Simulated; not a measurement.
**Nudged elastic band run: Cl$_{3}$H$_{5}$OSiSn**

The input (input.yaml):

```yaml
crystal:
  periodic: [false, false, false]
  atoms:
    - { symbol: Sn, position_ang: [0.303362, -0.044268, 0.030956] }
    - { symbol: H, position_ang: [0.293457, -0.720645, 1.592703] }
    - { symbol: Cl, position_ang: [2.590049, 0.146725, -0.562274] }
    - { symbol: Cl, position_ang: [-0.437816, 2.209563, -0.169993] }
    - { symbol: Cl, position_ang: [-0.558204, -1.372751, -1.723095] }
    - { symbol: O, position_ang: [-2.274717, -0.071106, 0.725208] }
    - { symbol: Si, position_ang: [-3.559043, -1.133794, 0.399756] }
    - { symbol: H, position_ang: [-3.002448, -2.494557, 0.593891] }
    - { symbol: H, position_ang: [-4.659619, -0.880133, 1.372894] }
    - { symbol: H, position_ang: [-4.075727, -0.950821, -0.984434] }
    - { symbol: H, position_ang: [-2.443195, 0.878988, 0.619288] }
basis:
  gaussian: { orbitals: def2-SVP }
hamiltonian:
  xc: b3lyp
neb:
  order_check: false
  images: 7
  f_tol: 0.05
  max_iterations: 60
  final_atoms:
    - { symbol: Sn, position_ang: [-0.27368614, -0.01767899, -0.95158476] }
    - { symbol: H, position_ang: [-1.26452115, 0.92328797, 3.37174021] }
    - { symbol: Cl, position_ang: [1.72280626, -0.74803028, 0.01547109] }
    - { symbol: Cl, position_ang: [-0.19528342, 2.28956167, -1.3093535] }
    - { symbol: Cl, position_ang: [-0.65815954, -1.14009545, -2.97350078] }
    - { symbol: O, position_ang: [-1.74784918, -0.41952219, 0.27505415] }
    - { symbol: Si, position_ang: [-3.18186381, -1.29259521, 0.19858199] }
    - { symbol: H, position_ang: [-2.90867229, -2.7345081, -0.06501611] }
    - { symbol: H, position_ang: [-3.84584928, -1.13601875, 1.51972952] }
    - { symbol: H, position_ang: [-4.06518374, -0.76317605, -0.88002882] }
    - { symbol: H, position_ang: [-1.40563872, 0.60597637, 2.69380701] }
  initial_path:
    images:
      - { positions_ang: [[0.303362, -0.044268, 0.030956], [0.293457, -0.720645, 1.592703], [2.590049, 0.146725, -0.562274], [-0.437816, 2.209563, -0.169993], [-0.558204, -1.372751, -1.723095], [-2.274717, -0.071106, 0.725208], [-3.559043, -1.133794, 0.399756], [-3.002448, -2.494557, 0.593891], [-4.659619, -0.880133, 1.372894], [-4.075727, -0.950821, -0.984434], [-2.443195, 0.878988, 0.619288]] }
      - { positions_ang: [[0.22465726, -0.02442348, 0.01810238], [0.22324782, -0.52942942, 1.711873], [2.50533298, 0.13055712, -0.6340285], [-0.62815965, 2.15030138, -0.33193933], [-0.69657822, -1.51948256, -1.49273383], [-2.24285641, -0.05567608, 0.72315511], [-3.51286309, -1.08779985, 0.3146871], [-2.96383143, -2.43788047, 0.37467681], [-4.60777074, -0.93385909, 1.28804669], [-4.02949038, -0.78933484, -1.02439339], [-2.09558914, 0.66422828, 0.94745397]] }
      - { positions_ang: [[0.14595252, -0.00457896, 0.00524877], [0.15303864, -0.33821384, 1.831043], [2.42061696, 0.11438924, -0.70578301], [-0.8185033, 2.09103976, -0.49388565], [-0.83495244, -1.66621411, -1.26237266], [-2.21099582, -0.04024616, 0.72110222], [-3.46668319, -1.0418057, 0.2296182], [-2.92521486, -2.38120394, 0.15546261], [-4.55592248, -0.98758517, 1.20319938], [-3.98325375, -0.62784868, -1.06435278], [-1.74798328, 0.44946855, 1.27561993]] }
      - { positions_ang: [[0.06724777, 0.01526557, -0.00760485], [0.08282946, -0.14699825, 1.950213], [2.33590093, 0.09822136, -0.77753751], [-1.00884696, 2.03177814, -0.65583198], [-0.97332666, -1.81294567, -1.0320115], [-2.17913524, -0.02481623, 0.71904934], [-3.42050328, -0.99581154, 0.1445493], [-2.88659828, -2.32452741, -0.06375158], [-4.50407422, -1.04131126, 1.11835206], [-3.93701713, -0.46636253, -1.10431217], [-1.40037742, 0.23470883, 1.6037859]] }
      - { positions_ang: [[-0.01145697, 0.03511009, -0.02045847], [0.01262028, 0.04421733, 2.069383], [2.25118491, 0.08205348, -0.84929202], [-1.19919061, 1.97251652, -0.81777831], [-1.11170088, -1.95967723, -0.80165033], [-2.14727465, -0.00938631, 0.71699645], [-3.37432337, -0.94981739, 0.0594804], [-2.84798171, -2.26785089, -0.28296578], [-4.45222595, -1.09503735, 1.03350475], [-3.8907805, -0.30487637, -1.14427157], [-1.05277156, 0.01994911, 1.93195187]] }
      - { positions_ang: [[-0.07701426, 0.02191282, -0.25324004], [-0.30666507, 0.26398499, 2.3949723], [2.11909025, -0.12546746, -0.63310124], [-0.94821381, 2.05177781, -0.94067211], [-0.99831554, -1.75478178, -1.34461294], [-2.04741828, -0.11192028, 0.60651088], [-3.32620848, -1.03551184, 0.0942558], [-2.86315436, -2.38451519, -0.22847836], [-4.30063179, -1.1052827, 1.15506095], [-3.93438131, -0.41945129, -1.07821088], [-1.14098835, 0.16645592, 2.12241565]] }
      - { positions_ang: [[-0.14257155, 0.00871555, -0.48602161], [-0.62595043, 0.48375265, 2.72056161], [1.98699559, -0.3329884, -0.41691046], [-0.69723701, 2.1310391, -1.06356591], [-0.88493021, -1.54988634, -1.88757556], [-1.94756192, -0.21445425, 0.4960253], [-3.27809359, -1.1212063, 0.12903119], [-2.878327, -2.50117949, -0.17399094], [-4.14903762, -1.11552805, 1.27661714], [-3.97798212, -0.53402621, -1.01215019], [-1.22920514, 0.31296274, 2.31287944]] }
      - { positions_ang: [[-0.20812885, -0.00448172, -0.71880319], [-0.94523579, 0.70352031, 3.04615091], [1.85490093, -0.54050934, -0.20071969], [-0.44626021, 2.21030039, -1.18645971], [-0.77154488, -1.34499089, -2.43053817], [-1.84770555, -0.31698822, 0.38553973], [-3.2299787, -1.20690075, 0.16380659], [-2.89349964, -2.6178438, -0.11950352], [-3.99744345, -1.1257734, 1.39817333], [-4.02158293, -0.64860113, -0.94608951], [-1.31742193, 0.45946955, 2.50334322]] }
      - { positions_ang: [[-0.27368614, -0.01767899, -0.95158476], [-1.26452115, 0.92328797, 3.37174021], [1.72280626, -0.74803028, 0.01547109], [-0.19528342, 2.28956167, -1.3093535], [-0.65815954, -1.14009545, -2.97350078], [-1.74784918, -0.41952219, 0.27505415], [-3.18186381, -1.29259521, 0.19858199], [-2.90867229, -2.7345081, -0.06501611], [-3.84584928, -1.13601875, 1.51972952], [-4.06518374, -0.76317605, -0.88002882], [-1.40563872, 0.60597637, 2.69380701]] }
```

Run as:

```bash
$ dft run input.yaml --threads 4 --pin off --max-ram 5120MiB --backend cpu --events-out ev --progress --plain --runs-dir out
```

Output, in part (warnings, iteration lines, the closing report on the highest movable image, with atoms numbered from 0):

```
NEB end point (image 0): max|allowed force component| = 2.260e-2 eV/Å (the criterion of neb.relax_end_points is 1.000e-2)
NEB end point (image 8): max|allowed force component| = 1.182e-2 eV/Å (the criterion of neb.relax_end_points is 1.000e-2)
NEB iter   1: max|band force component| = 2.036e1 eV/Å  barrier→ = 5.2120 eV  barrier← = 4.8474 eV  Δτ_max = 0.2000 Å  (241 SCF iters)
NEB iter   2: max|band force component| = 3.028e0 eV/Å  barrier→ = 3.4244 eV  barrier← = 3.0598 eV  Δτ_max = 0.2000 Å  (210 SCF iters)
NEB iter   3: max|band force component| = 6.366e0 eV/Å  barrier→ = 2.3868 eV  barrier← = 2.0222 eV  Δτ_max = 0.1024 Å  (206 SCF iters)
NEB iter   4: max|band force component| = 1.313e0 eV/Å  barrier→ = 2.0785 eV  barrier← = 1.7139 eV  Δτ_max = 0.2000 Å  (198 SCF iters)
NEB iter   5: max|band force component| = 1.374e0 eV/Å  barrier→ = 1.7351 eV  barrier← = 1.3706 eV  Δτ_max = 0.1005 Å  (197 SCF iters)
NEB iter   6: max|band force component| = 9.082e-1 eV/Å  barrier→ = 1.5478 eV  barrier← = 1.1832 eV  Δτ_max = 0.1013 Å  (195 SCF iters)
NEB iter   7: max|band force component| = 8.271e-1 eV/Å  barrier→ = 1.3674 eV  barrier← = 1.0029 eV  Δτ_max = 0.1040 Å  (198 SCF iters)
NEB iter   8: max|band force component| = 5.645e-1 eV/Å  barrier→ = 1.2525 eV  barrier← = 0.8879 eV  CI = image 4  Δτ_max = 0.1980 Å  (198 SCF iters)
NEB iter   9: max|band force component| = 9.409e-1 eV/Å  barrier→ = 1.3417 eV  barrier← = 0.9771 eV  CI = image 4  Δτ_max = 0.1003 Å  (196 SCF iters)
NEB iter  10: max|band force component| = 7.829e-1 eV/Å  barrier→ = 1.2683 eV  barrier← = 0.9037 eV  CI = image 4  Δτ_max = 0.1971 Å  (197 SCF iters)
NEB iter  11: max|band force component| = 5.715e-1 eV/Å  barrier→ = 1.1641 eV  barrier← = 0.7995 eV  CI = image 4  Δτ_max = 0.1970 Å  (200 SCF iters)
NEB iter  12: max|band force component| = 1.042e0 eV/Å  barrier→ = 1.1492 eV  barrier← = 0.7847 eV  CI = image 4  Δτ_max = 0.1004 Å  (200 SCF iters)
NEB iter  13: max|band force component| = 1.065e0 eV/Å  barrier→ = 1.2151 eV  barrier← = 0.8505 eV  CI = image 4  Δτ_max = 0.2000 Å  (199 SCF iters)
NEB iter  14: max|band force component| = 1.590e0 eV/Å  barrier→ = 1.5698 eV  barrier← = 1.2053 eV  CI = image 4  Δτ_max = 0.2000 Å  (200 SCF iters)
NEB iter  15: max|band force component| = 1.731e0 eV/Å  barrier→ = 1.6758 eV  barrier← = 1.3112 eV  CI = image 4  Δτ_max = 0.0997 Å  (195 SCF iters)
NEB iter  16: max|band force component| = 8.495e-1 eV/Å  barrier→ = 1.6711 eV  barrier← = 1.3065 eV  CI = image 4  Δτ_max = 0.2000 Å  (193 SCF iters)
NEB iter  17: max|band force component| = 4.359e-1 eV/Å  barrier→ = 1.7260 eV  barrier← = 1.3614 eV  CI = image 4  Δτ_max = 0.2000 Å  (197 SCF iters)
NEB iter  18: max|band force component| = 8.257e-1 eV/Å  barrier→ = 1.7346 eV  barrier← = 1.3700 eV  CI = image 4  Δτ_max = 0.0995 Å  (193 SCF iters)
NEB iter  19: max|band force component| = 3.356e-1 eV/Å  barrier→ = 1.6997 eV  barrier← = 1.3351 eV  CI = image 4  Δτ_max = 0.1846 Å  (191 SCF iters)
NEB iter  20: max|band force component| = 1.457e-1 eV/Å  barrier→ = 1.6906 eV  barrier← = 1.3261 eV  CI = image 4  Δτ_max = 0.0780 Å  (196 SCF iters)
NEB iter  21: max|band force component| = 9.363e-2 eV/Å  barrier→ = 1.6820 eV  barrier← = 1.3175 eV  CI = image 4  Δτ_max = 0.1337 Å  (185 SCF iters)
NEB iter  22: max|band force component| = 1.461e-1 eV/Å  barrier→ = 1.6683 eV  barrier← = 1.3037 eV  CI = image 4  Δτ_max = 0.0668 Å  (193 SCF iters)
NEB iter  23: max|band force component| = 1.601e-1 eV/Å  barrier→ = 1.6610 eV  barrier← = 1.2964 eV  CI = image 4  Δτ_max = 0.0335 Å  (189 SCF iters)
NEB iter  24: max|band force component| = 1.710e-1 eV/Å  barrier→ = 1.6581 eV  barrier← = 1.2935 eV  CI = image 4  Δτ_max = 0.0168 Å  (188 SCF iters)
NEB iter  25: max|band force component| = 1.278e-1 eV/Å  barrier→ = 1.6565 eV  barrier← = 1.2920 eV  CI = image 4  Δτ_max = 0.0167 Å  (186 SCF iters)
NEB iter  26: max|band force component| = 6.594e-2 eV/Å  barrier→ = 1.6551 eV  barrier← = 1.2905 eV  CI = image 4  Δτ_max = 0.0167 Å  (188 SCF iters)
NEB iter  27: max|band force component| = 7.796e-2 eV/Å  barrier→ = 1.6537 eV  barrier← = 1.2891 eV  CI = image 4  Δτ_max = 0.0084 Å  (188 SCF iters)
NEB iter  28: max|band force component| = 6.239e-2 eV/Å  barrier→ = 1.6529 eV  barrier← = 1.2884 eV  CI = image 4  Δτ_max = 0.0167 Å  (156 SCF iters)
NEB iter  29: max|band force component| = 6.216e-2 eV/Å  barrier→ = 1.6515 eV  barrier← = 1.2870 eV  CI = image 4  Δτ_max = 0.0335 Å  (176 SCF iters)
NEB iter  30: max|band force component| = 6.254e-2 eV/Å  barrier→ = 1.6488 eV  barrier← = 1.2842 eV  CI = image 4  Δτ_max = 0.0335 Å  (188 SCF iters)
NEB iter  31: max|band force component| = 5.939e-2 eV/Å  barrier→ = 1.6461 eV  barrier← = 1.2815 eV  CI = image 4  Δτ_max = 0.0335 Å  (185 SCF iters)
NEB iter  32: max|band force component| = 5.968e-2 eV/Å  barrier→ = 1.6435 eV  barrier← = 1.2789 eV  CI = image 4  Δτ_max = 0.0335 Å  (184 SCF iters)
NEB iter  33: max|band force component| = 5.813e-2 eV/Å  barrier→ = 1.6410 eV  barrier← = 1.2764 eV  CI = image 4  Δτ_max = 0.0335 Å  (186 SCF iters)
NEB iter  34: max|band force component| = 6.800e-2 eV/Å  barrier→ = 1.6385 eV  barrier← = 1.2739 eV  CI = image 4  Δτ_max = 0.0167 Å  (187 SCF iters)
NEB iter  35: max|band force component| = 5.584e-2 eV/Å  barrier→ = 1.6373 eV  barrier← = 1.2727 eV  CI = image 4  Δτ_max = 0.0335 Å  (174 SCF iters)
NEB iter  36: max|band force component| = 5.488e-2 eV/Å  barrier→ = 1.6350 eV  barrier← = 1.2705 eV  CI = image 4  Δτ_max = 0.0671 Å  (181 SCF iters)
NEB iter  37: max|band force component| = 5.439e-2 eV/Å  barrier→ = 1.6307 eV  barrier← = 1.2661 eV  CI = image 4  Δτ_max = 0.0335 Å  (187 SCF iters)
NEB iter  38: max|band force component| = 4.915e-2 eV/Å  barrier→ = 1.6287 eV  barrier← = 1.2641 eV  CI = image 4  Δτ_max = 0.0000 Å  (376 SCF iters)
Total energy: -53395.95352568 eV, -1962.2650989914 hartree
Atom 0 at    -0.146136     0.120945    -0.272139 Å, force    -0.008624    -0.010117     0.013889 eV/Å
Atom 1 at    -0.428485     0.656367     1.661305 Å, force    -0.000672     0.012743    -0.002505 eV/Å
Atom 2 at     2.060930    -0.490882     0.298229 Å, force    -0.016174    -0.012408     0.004507 eV/Å
Atom 3 at    -0.353621     2.303652    -1.112902 Å, force     0.012708     0.011660    -0.003068 eV/Å
Atom 4 at    -0.555592    -1.297743    -2.122911 Å, force    -0.006510     0.006795    -0.009250 eV/Å
Atom 5 at    -1.964832    -0.467226     0.678818 Å, force     0.044240     0.004895     0.004813 eV/Å
Atom 6 at    -3.465617    -1.213042     0.363849 Å, force    -0.021408    -0.005528    -0.006756 eV/Å
Atom 7 at    -3.312064    -2.691157     0.336110 Å, force     0.010833    -0.000059     0.001146 eV/Å
Atom 8 at    -4.369710    -0.810838     1.474837 Å, force     0.005530    -0.004862     0.002664 eV/Å
Atom 9 at    -3.988560    -0.720018    -0.936999 Å, force    -0.001953    -0.006128     0.005815 eV/Å
Atom 10 at    -1.300213     0.177144     1.526702 Å, force    -0.017971     0.003010    -0.011257 eV/Å
Dipole moment:    -0.466259    -0.103040     0.346374 e Å
```

The forces met the threshold. Neighbouring images differ by up to 1.2 eV, so the band resolves the path poorly. A vibrational analysis at the climbing image gives one clearly imaginary mode, 1389i cm⁻¹: a first-order saddle point. The orbitals stay closed-shell, which can raise the energy where a bond breaks towards radicals; this wasn't checked here.

Final band (atoms are numbered from 1 in the order of the input):

```
image  path coordinate (Å)  energy (eV)  Sn1–H2 (Å)  O6–H11 (Å)  Sn1–O6 (Å)
    0                 0.00         0.00        1.70        0.97        2.67
    1                 1.07         0.05        1.70        0.97        2.70
    2                 2.15         0.15        1.70        0.97        2.70
    3                 3.22         0.40        1.72        0.97        2.47
    4                 4.30         1.63        2.03        1.26        2.13
    5                 5.46         0.52        2.91        2.10        1.97
    6                 6.62         0.37        3.99        2.60        1.96
    7                 7.77         0.36        4.56        2.66        1.96
    8                 8.93         0.36        4.53        2.65        1.96
```

Time of the run: 20 min on 4 threads of Intel(R) Xeon(R) Platinum 8259CL CPU @ 2.50GHz (Skylake/Cascade Lake), on a shared host, peak memory 0.49 GiB.
